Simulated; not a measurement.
The numbers below are computed, except where a source is named.
Neutral hydrogen, configuration 1s1 (the NIST ground configuration).

Code: a radial shooting solver on a logarithmic mesh with Libxc functionals. Model: non-relativistic Kohn-Sham, PBE, spin-unpolarised, spherical densities, point nucleus; without spin polarisation the odd electron is poorly described.

Energy parts (eV):
| part | energy |
|---|---|
| total | -12.488 |
| kinetic | 12.170 |
| electron-nucleus | -25.705 |
| Hartree | 7.886 |
| exchange-correlation | -6.840 |

Orbitals (lengths in bohr, moments of r in powers of bohr; r(max) is where P^2 peaks):
| orbital | occ. | eigenvalue (eV) | <r^2> | r(max) |
|---|---|---|---|---|
| 1s | 1 | -6.4926 | 3.663 | 1.027 |

The highest occupied level is 1s at -6.493 eV. The electron density at the nucleus is 0.2938 e/bohr^3. Summed over all electrons, <r^2> = 3.663 bohr^2, which gives a Langevin (diamagnetic) susceptibility term of -2.9 x 10^-6 cm^3/mol. The density falls to 0.001 e/bohr^3 at r = 2.99 bohr. For comparison, the ionisation energy in NIST's Atomic Spectra Database is 13.598 eV (theoretical). In exact Kohn-Sham theory the highest level is minus the ionisation energy, but local and semilocal functionals leave it too shallow, through self-interaction and a potential that decays too fast; potentials with the right tail come closer. Virial ratio -V/T = 2.02612.

The calculation behind this took 0.03 s (wall time) on one thread (processor not recorded).
